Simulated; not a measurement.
Two members of one family (Same ligands, another metal), computed with an electronic-structure code in the gas phase; def2 core potentials for Ag, Au, no spin–orbit coupling. The two geometries come from different levels. Binding counts from free atoms in the multiplicity of their measured ground term, without zero-point energy. Names give formal oxidation states. The structures are stationary points that may keep the symmetry of their start.

First: Au(CO)(SMe) (singlet, charge 0, PBE-D4/def2-SVP geometry).

```xyz
8

Au   -0.945    0.553   -0.999
C    -0.928    1.066   -2.857
O    -0.875    1.360   -3.969
S    -1.017   -0.042    1.211
C     0.686   -0.639    1.576
H     0.955   -1.519    0.962
H     0.684   -0.939    2.642
H     1.441    0.159    1.435
```

| level | HOMO (eV) | LUMO (eV) | gap (eV) | binding per atom (eV) |
| --- | --- | --- | --- | --- |
| PBE-D4/def2-TZVP | -5.34 | -3.18 | 2.16 | 4.14 |
| BLYP-D4/def2-TZVP | -5.19 | -3.06 | 2.13 | 4.00 |
| PBE0-D4/def2-SVP | -6.16 | -2.31 | 3.85 | 3.98 |
| r2SCAN0-D4/def2-TZVP | -6.41 | -2.26 | 4.14 | 3.89 |
| ωB97M-V/def2-TZVP | -8.26 | -0.43 | 7.83 | 3.97 |

Metal–donor distances: 1 × C 1.93 Å, 1 × S 2.29 Å.

Second: Ag(CO)(SMe) (singlet, charge 0, PBE0-D4/def2-SVP geometry).

Cartesian coordinates in Å:
```
Ag 1.271 -0.079 -0.727
C 2.765 1.135 -1.356
O 3.590 1.825 -1.697
S -0.384 -1.533 -0.048
C -1.605 -0.485 0.817
H -2.043 0.276 0.155
H -1.177 0.008 1.701
H -2.416 -1.147 1.155
```

Question: Estimate how these quantities change from the first to the second (second minus first).

Answer: 
| level | Δ HOMO (eV) | Δ LUMO (eV) | Δ gap (eV) | Δ binding per atom (eV) |
| --- | --- | --- | --- | --- |
| PBE-D4/def2-TZVP | 0.43 | -0.08 | -0.52 | -0.13 |
| BLYP-D4/def2-TZVP | 0.42 | -0.08 | -0.50 | -0.11 |
| PBE0-D4/def2-SVP | 0.50 | -0.08 | -0.58 | -0.10 |
| r2SCAN0-D4/def2-TZVP | 0.51 | -0.07 | -0.58 | -0.12 |
| ωB97M-V/def2-TZVP | 0.48 | 0.00 | -0.47 | -0.09 |

Metal–donor distances: 1 × C 2.02 Å, 1 × S 2.31 Å.

Cost: 20 timed runs behind this (inputs of 8 atoms) took 1.5 to 36 s of wall time each (median 4.8 s), on 2 to 4 threads of AMD EPYC 7R43 or Arm Neoverse V2. Of these: PBE0-D4/def2-SVP single point (2 runs), 1.5 to 2.6 s each on 2 to 4 threads; PBE-D4/def2-TZVP single point (6 runs), 2.1 to 6.5 s each on 2 to 4 threads; wB97M-V/def2-TZVP single point (3 runs), 8 to 23 s each on 2 to 4 threads; PBE0-D4/def2-SVP relaxation, 36 s on 4 threads. Each time covers all that its run computed. The hosts were shared with other jobs. The program was a development build.
